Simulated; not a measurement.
Consider the substitution at a C–Si bond: `C[SiH2][GeH2][SH]` + `[OH][Al]([Cl])[Cl]` → `C[O][Al]([Cl])[Cl]` + `[SiH3][GeH2][SH]`.

Isolated molecules relaxed with PBE0-D4/def2-TZVP; ΔE leaves out vibrations. CBS: MP2 limit from def2 TZ/QZ plus the TZ coupled-cluster correction, frozen cores. Functionals use def2-TZVPP. For Ge outer-core shells are correlated without core-valence functions, which leaves a few kJ/mol of doubt a bond. Scalar relativity is left out up to krypton. Each species was taken in one conformer, which may not be the lowest.

(1) Is it downhill or uphill in electronic energy at CCSD(T)/CBS, and by how much? (Estimate.)

(2) What do these levels give: r2SCAN-D4, ωB97X-V, ωB97M-V, CCSD/def2-TZVPP, SCS-MP2/def2-QZVPP, CCSD/CBS(def2)? (Estimate.)

Largest T1 diagnostic among the species: 0.012.

Results:

(1) The program gave: Uphill: ΔE = +104.5 kJ/mol.

(2) The program gave: r2SCAN-D4 103.4, ωB97X-V 95.8, ωB97M-V 102.1, CCSD/def2-TZVPP 98.4, SCS-MP2/def2-QZVPP 101.9, CCSD/CBS(def2) 102.5 kJ/mol.

In def2-TZVPP, CCSD(T) changes the Hartree–Fock value by +17.9 kJ/mol (the triples alone add +1.9 kJ/mol) and MP2 changes it by +26.4 kJ/mol. The D4 term adds +3.4 kJ/mol with B3LYP and +1.9 kJ/mol with PBE0; it sums over pairs of atoms, weighted by their polarisabilities, and B3LYP, whose exchange is more repulsive, gets the larger term.

B3LYP here is the variant with VWN-RPA as its local correlation; programs differ in this.

Wall-clock times of runs on species here (5 to 12 atoms): PBE0-D4/def2-TZVPP single point (4 runs), 1.8 to 5.5 s each; wB97X-V/def2-TZVPP single point (4 runs), 4.4 to 13 s each; MP2/def2-QZVPP single point (4 runs), 6 to 37 s each; PBE0-D4/def2-TZVP vibrational analysis (3 runs), 37 s to 2.8 min each. They ran on 2 to 4 threads of Arm Neoverse V1 or Intel Xeon Platinum 8259CL. The hosts were shared, so the times are rough. The program was a development build.
